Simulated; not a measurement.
Reaction (adduct formation): CH₃NH₂ + `CBC` → `C[NH2+][BH-](C)C`

Gas-phase electronic energies from the program, PBE0-D4/def2-TZVP geometries. CBS: MP2 limit from def2 TZ/QZ plus the TZ coupled-cluster correction, frozen cores. Functionals use def2-TZVPP. Each species was taken in one conformer, which may not be the lowest.

| species | PBE-QIDH energy (Eh) |
| --- | --- |
| CH₃NH₂ | -95.76763 |
| `CBC` | -105.15407 |
| `C[NH2+][BH-](C)C` | -200.96496 |

Q: Work out ΔE.

A: ΔE = (-200.96496) − (-95.76763) − (-105.15407) = -0.04326 Eh = -113.6 kJ/mol. CCSD(T)/CBS gives -109.2 kJ/mol.

Largest T1 diagnostic among the species: 0.009.

From BLYP to BHLYP (50 % exact exchange), in def2-TZVPP and without D4, ΔE moves by −15.0 kJ/mol. At CCSD(T), def2-SVP lies −17.0 kJ/mol from the extrapolated value and def2-TZVPP −3.4 kJ/mol.

Wall-clock times of runs on species here: PBE0-D4/def2-TZVP vibrational analysis (2 runs), 25 to 88 s each. They ran on 2 threads (processor not recorded). Development build of the program.
